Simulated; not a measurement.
Ac17+, configuration [Xe] 4f14 5d4.

Calculated with a radial shooting solver on a logarithmic mesh with Libxc functionals: scalar-relativistic Kohn-Sham, r2SCAN, spin-polarised, spherical densities, finite nucleus; open shells are filled with parallel spins first (spin-orbit coupling, left out, can overturn this in heavy ions); meta-GGA in the generalised Kohn-Sham scheme; Fermi nuclear charge, rms radius 5.6697 fm.

Energy parts (hartree):
total: -25599.4832
kinetic: 29701.0237
electron-nucleus: -63568.1071
Hartree: 8700.5080
exchange-correlation: -432.9079

Orbitals (lengths in bohr, moments of r in powers of bohr; r(max) is where P^2 peaks):
| orbital | occ. | eigenvalue (hartree) | <r^4> | r(max) | <1/r> | <r^2> |
|---|---|---|---|---|---|---|
| 1s down | 1 | -3948.842 | 2.336e-07 | 0.008616 | 115.7 | 0.0002873 |
| 1s up | 1 | -3948.842 | 2.336e-07 | 0.008616 | 115.7 | 0.0002873 |
| 2s up | 1 | -740.4435 | 0.00003247 | 0.05078 | 27.27 | 0.004309 |
| 2s down | 1 | -740.3926 | 0.00003247 | 0.05078 | 27.27 | 0.004309 |
| 2p up | 3 | -624.0002 | 0.00002866 | 0.04302 | 23.16 | 0.003791 |
| 2p down | 3 | -623.9584 | 0.00002866 | 0.04302 | 23.16 | 0.003791 |
| 3s up | 1 | -194.2929 | 0.001146 | 0.1434 | 10.09 | 0.02756 |
| 3s down | 1 | -194.2831 | 0.001145 | 0.1434 | 10.09 | 0.02755 |
| 3p up | 3 | -161.5510 | 0.001337 | 0.1453 | 8.922 | 0.02921 |
| 3p down | 3 | -161.5375 | 0.001336 | 0.1453 | 8.922 | 0.02921 |
| 3d up | 5 | -131.5837 | 0.001031 | 0.1188 | 8.300 | 0.02430 |
| 3d down | 5 | -131.5512 | 0.001030 | 0.1188 | 8.299 | 0.02430 |
| 4s up | 1 | -57.56507 | 0.02344 | 0.3199 | 4.390 | 0.1280 |
| 4s down | 1 | -57.52680 | 0.02346 | 0.3201 | 4.387 | 0.1281 |
| 4p up | 3 | -46.78493 | 0.03194 | 0.3400 | 3.901 | 0.1479 |
| 4p down | 3 | -46.75275 | 0.03191 | 0.3402 | 3.898 | 0.1480 |
| 4d up | 5 | -35.37382 | 0.04047 | 0.3435 | 3.524 | 0.1620 |
| 4d down | 5 | -35.33221 | 0.04029 | 0.3437 | 3.524 | 0.1618 |
| 4f up | 7 | -23.12345 | 0.04828 | 0.3012 | 3.179 | 0.1644 |
| 4f down | 7 | -23.07326 | 0.04754 | 0.3013 | 3.182 | 0.1635 |
| 5s up | 1 | -21.24002 | 0.3985 | 0.6664 | 1.998 | 0.5382 |
| 5s down | 1 | -21.02552 | 0.3926 | 0.6636 | 2.013 | 0.5337 |
| 5p up | 3 | -17.79056 | 0.5886 | 0.7312 | 1.772 | 0.6524 |
| 5p down | 3 | -17.53707 | 0.5813 | 0.7281 | 1.784 | 0.6475 |
| 5d up | 4 | -13.85373 | 0.9474 | 0.8106 | 1.547 | 0.8200 |
| 5d down | 0 | -13.56805 | 0.9403 | 0.8062 | 1.557 | 0.8149 |

The highest occupied level is 5d up at -376.98 eV. The spin density at the nucleus is -81.9 e/bohr^3 (1s -0.9, 2s -26.0, 3s 6.6, 4s 39.8, 5s -101.4). Spin moment in Bohr magnetons: 4. The electron density at the nucleus is 5.307e+06 e/bohr^3 (large components only). Summed over all electrons, <r^2> = 13.82 bohr^2, which gives a Langevin (diamagnetic) susceptibility term of -10.9 x 10^-6 cm^3/mol. The density falls to 0.001 e/bohr^3 at r = 1.90 bohr. For comparison, the ionisation energy in NIST's Atomic Spectra Database is 390 eV (theoretical). In exact Kohn-Sham theory the highest level is minus the ionisation energy, but local and semilocal functionals leave it too shallow, through self-interaction and a potential that decays too fast; potentials with the right tail come closer.

Cost: the calculation behind this took 0.22 s of wall time on one thread (processor not recorded).
